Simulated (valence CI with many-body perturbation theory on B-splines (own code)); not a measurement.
E1 line list for Ra⁸³⁺

Computed by configuration interaction combined with many-body perturbation theory (CI+MBPT): three valence electrons over a frozen Dirac-Fock core [He], radial functions for each j: 11 s, 11 p, 9 d, 7 f, 5 g, 2 h, 1 i, with the one-electron correlation potential Σ1, the two-electron term Σ2, the three-electron term Σ3, Breit, model QED; selected CI, second order for the rest (own B-spline code, finite nucleus).

No measured spectrum was set against this ion. As an estimate, large intervals hold to a few tenths of a per cent, small ones and those within an open d or f shell to about a per cent.

Lines 151 to 200 of 286 in falling wavelength, among levels below 21610 eV, chosen from the strongest by gf and those to the six lowest levels. Wavelengths and rates use the calculated energies. Electric multipoles are in the length gauge, E1 and E2 with the static RPA response of the core. Weak lines are less certain than strong ones. Lines between different terms over intervals too small for the method are left out, as are lines whose strength nearly cancels. The highest levels of a list are the least certain.

Levels are named by their leading jj configuration (3d3/2^4 stands for four electrons in 3d with j = 3/2), which in mixed levels can hold well under half, so a name can repeat and another be missing. Letters in brackets count levels of one name in rising energy.

```tsv
λ vac (Å)	Upper	Lower	A (s⁻¹)	S (a.u.) with core polarisation	S without
0.8865	(2s 2p3/2 3d3/2) J=5/2 [a]	(2s 2p3/2^2) J=5/2	2.96e+14	6.10e-04	6.10e-04
0.8864	(2s 2p1/2 3d3/2) J=3/2 [b]	(2s 2p1/2 2p3/2) J=5/2	1.22e+14	1.68e-04	1.68e-04
0.8860	(2s 2p3/2 3d3/2) J=3/2 [a]	(2s 2p3/2^2) J=5/2	5.15e+14	7.07e-04	7.07e-04
0.8853	(2s^2 3d3/2) J=3/2	(2s^2 2p3/2) J=3/2	5.59e+14	7.66e-04	7.66e-04
0.8849	(2s 2p1/2 3d3/2) J=5/2	(2s 2p1/2 2p3/2) J=3/2 [a]	3.31e+13	6.79e-05	6.80e-05
0.8837	(2s 2p1/2 3d3/2) J=3/2 [b]	(2s 2p1/2 2p3/2) J=3/2 [a]	2.51e+14	3.42e-04	3.42e-04
0.8834	(2s 2p1/2 3d3/2) J=1/2	(2s 2p1/2 2p3/2) J=3/2 [a]	7.16e+13	4.87e-05	4.88e-05
0.8800	(2s 2p1/2 3d5/2) J=5/2 [a]	(2s 2p1/2 2p3/2) J=3/2 [b]	3.35e+14	6.76e-04	6.76e-04
0.8796	(2s 2p3/2 3d5/2) J=5/2 [a]	(2s 2p3/2^2) J=3/2	4.15e+14	8.37e-04	8.37e-04
0.8787	(2s 2p3/2 3d5/2) J=3/2 [a]	(2s 2p3/2^2) J=3/2	1.16e+15	1.56e-03	1.56e-03
0.8787	(2p1/2 2p3/2 3d5/2) J=3/2 [b]	(2p1/2 2p3/2^2) J=1/2	3.09e+15	4.14e-03	4.15e-03
0.8786	(2s 2p3/2 3d5/2) J=3/2 [a]	(2s 2p3/2^2) J=1/2	9.77e+14	1.31e-03	1.31e-03
0.8783	(2p1/2 2p3/2 3d5/2) J=1/2	(2p1/2 2p3/2^2) J=1/2	3.29e+15	2.20e-03	2.20e-03
0.8775	(2s 2p3/2 3d5/2) J=1/2	(2s 2p3/2^2) J=1/2	1.63e+15	1.09e-03	1.09e-03
0.8771	(2p1/2^2 3d5/2) J=5/2	(2p1/2^2 2p3/2) J=3/2	3.19e+15	6.37e-03	6.37e-03
0.8771	(2s 2p1/2 3d5/2) J=3/2	(2s 2p1/2 2p3/2) J=3/2 [b]	5.32e+14	7.09e-04	7.09e-04
0.8771	(2s 2p1/2 3d5/2) J=5/2 [b]	(2s 2p1/2 2p3/2) J=3/2 [b]	2.52e+15	5.04e-03	5.04e-03
0.8771	(2s 2p1/2 3d5/2) J=3/2	(2s 2p1/2 2p3/2) J=1/2	2.30e+15	3.06e-03	3.07e-03
0.8763	(2p1/2 2p3/2 3d5/2) J=5/2 [a]	(2p1/2 2p3/2^2) J=5/2	1.14e+15	2.28e-03	2.28e-03
0.8763	(2p1/2 2p3/2 3p3/2) J=1/2 [a]	(2s 2p3/2^2) J=1/2	1.46e+15	9.73e-04	9.73e-04
0.8752	(2p1/2 2p3/2 3d5/2) J=5/2 [b]	(2p1/2 2p3/2^2) J=5/2	1.39e+15	2.76e-03	2.76e-03
0.8751	(2p1/2 2p3/2 3d5/2) J=3/2 [a]	(2p1/2 2p3/2^2) J=3/2	2.12e+15	2.81e-03	2.81e-03
0.8750	(2p1/2 2p3/2 3d5/2) J=5/2 [a]	(2p1/2 2p3/2^2) J=3/2	1.72e+15	3.41e-03	3.41e-03
0.8747	(2p1/2 2p3/2 3d5/2) J=7/2 [b]	(2p1/2 2p3/2^2) J=5/2	5.14e+15	1.36e-02	1.36e-02
0.8740	(2p1/2 2p3/2 3p3/2) J=5/2 [b]	(2s 2p3/2^2) J=3/2	2.95e+14	5.84e-04	5.84e-04
0.8740	(2s 2p1/2 3d5/2) J=5/2 [a]	(2s 2p1/2 2p3/2) J=5/2	4.15e+13	8.20e-05	8.20e-05
0.8739	(2p1/2 2p3/2 3d5/2) J=5/2 [b]	(2p1/2 2p3/2^2) J=3/2	3.39e+15	6.69e-03	6.70e-03
0.8724	(2p1/2^2 3p3/2) J=3/2	(2s 2p1/2 2p3/2) J=1/2	1.64e+14	2.15e-04	2.15e-04
0.8722	(2s 2p1/2 3p3/2) J=5/2	(2s^2 2p3/2) J=3/2	3.20e+14	6.29e-04	6.30e-04
0.8719	(2s 2p3/2 3d5/2) J=5/2 [b]	(2s 2p3/2^2) J=3/2	4.39e+15	8.62e-03	8.62e-03
0.8719	(2s 2p1/2 3d5/2) J=7/2	(2s 2p1/2 2p3/2) J=5/2	3.24e+15	8.49e-03	8.50e-03
0.8719	(2s 2p3/2 3d5/2) J=3/2 [b]	(2s 2p3/2^2) J=3/2	9.85e+14	1.29e-03	1.29e-03
0.8718	(2s 2p3/2 3d5/2) J=3/2 [b]	(2s 2p3/2^2) J=1/2	2.19e+15	2.87e-03	2.87e-03
0.8713	(2s 2p1/2 3d5/2) J=5/2 [a]	(2s 2p1/2 2p3/2) J=3/2 [a]	2.91e+15	5.69e-03	5.69e-03
0.8711	(2s 2p1/2 3d5/2) J=3/2	(2s 2p1/2 2p3/2) J=5/2	2.60e+13	3.40e-05	3.40e-05
0.8711	(2s 2p1/2 3d5/2) J=5/2 [b]	(2s 2p1/2 2p3/2) J=5/2	4.51e+14	8.82e-04	8.83e-04
0.8709	(2s 2p3/2 3d5/2) J=5/2 [a]	(2s 2p3/2^2) J=5/2	2.42e+15	4.73e-03	4.74e-03
0.8705	(2s 2p3/2 3d5/2) J=7/2 [a]	(2s 2p3/2^2) J=5/2	4.19e+15	1.09e-02	1.09e-02
0.8699	(2s^2 3d5/2) J=5/2	(2s^2 2p3/2) J=3/2	2.99e+15	5.82e-03	5.83e-03
0.8685	(2s 2p1/2 3d5/2) J=3/2	(2s 2p1/2 2p3/2) J=3/2 [a]	1.70e+14	2.20e-04	2.20e-04
0.8684	(2s 2p1/2 3d5/2) J=5/2 [b]	(2s 2p1/2 2p3/2) J=3/2 [a]	2.45e+14	4.76e-04	4.76e-04
0.8677	(2p1/2 2p3/2 3p3/2) J=7/2	(2s 2p3/2^2) J=5/2	4.26e+14	1.10e-03	1.10e-03
0.8665	(2p1/2^2 3p3/2) J=3/2	(2s 2p1/2 2p3/2) J=5/2	2.68e+12	3.44e-06	3.44e-06
0.8646	(2s 2p3/2 3d5/2) J=7/2 [b]	(2s 2p3/2^2) J=5/2	8.11e+14	2.07e-03	2.07e-03
0.8639	(2p1/2^2 3p3/2) J=3/2	(2s 2p1/2 2p3/2) J=3/2 [a]	1.40e+13	1.78e-05	1.78e-05
0.7743	(2s 2p1/2 3s) J=1/2 [a]	(2s 2p1/2^2) J=1/2	6.59e+13	3.02e-05	3.01e-05
0.7736	(2s 2p3/2 3s) J=3/2 [a]	(2s 2p1/2 2p3/2) J=1/2	1.04e+13	9.54e-06	9.52e-06
0.7727	(2s 2p1/2 3s) J=3/2	(2s 2p1/2^2) J=1/2	1.29e+14	1.18e-04	1.17e-04
0.7707	(2s 2p1/2 3s) J=1/2 [b]	(2s 2p1/2^2) J=1/2	3.36e+13	1.52e-05	1.51e-05
0.7706	(2s 2p3/2 3s) J=5/2	(2s 2p1/2 2p3/2) J=5/2	9.43e+13	1.28e-04	1.27e-04
```

Run time: the calculation behind this needed 1.8 min (wall time) on one thread of AMD EPYC 9R14 (Zen 4). The host was shared, so the time is rough.
